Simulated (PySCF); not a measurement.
CH$_{7}$BClNO$_{2}$Si, singlet, at a GFN2-xTB geometry, atoms displaced at random by about 0.03 Å a coordinate.

Input for PySCF:
```python
from pyscf import gto, scf

mol = gto.M(
    atom='''
Si   -1.380057   -0.151899   -0.174557
Cl   -1.350134    1.322181    1.361502
N     0.199074   -0.844748   -0.185506
C     0.394622   -2.264393   -0.021131
B     1.391067   -0.022912   -0.591730
O     2.647921   -0.602496   -0.660806
O     1.031886    1.297183   -0.892131
H    -1.700943    0.599257   -1.389635
H    -2.250060   -1.111377    0.196508
H     1.430770   -2.478504    0.091050
H    -0.152241   -2.576724    0.906308
H    -0.032991   -2.854029   -0.873509
H     3.313464    0.010718   -0.931501
H     1.846952    1.853039   -1.093902
''',
    basis='sto-3g',
    charge=0,
    spin=0,
    verbose=4,
)

mf = scf.RHF(mol)
mf.kernel()
g = mf.nuc_grad_method()
grad = g.kernel()
```

Task: Give the Mulliken (on the basis functions themselves) charges in atom order at the level HF/STO-3G, gradient (PySCF).

Result: Si1 0.98, Cl2 -0.43, N3 -0.55, C4 -0.08, B5 0.55, O6 -0.39, O7 -0.37, H8 -0.13, H9 -0.14, H10 0.08, H11 0.05, H12 0.04, H13 0.21, H14 0.17

Task: What is the computed dipole moment (HF/STO-3G, gradient)?

Result: 3.82 D

Task: What HOMO-LUMO gap does HF/STO-3G, gradient give?

Result: 17.09 eV

Task: What is the computed nuclear repulsion energy (HF/STO-3G, gradient)?

Result: 446.6379 Eh

Task: What HOMO energy does HF/STO-3G, gradient give?

Result: -7.85 eV
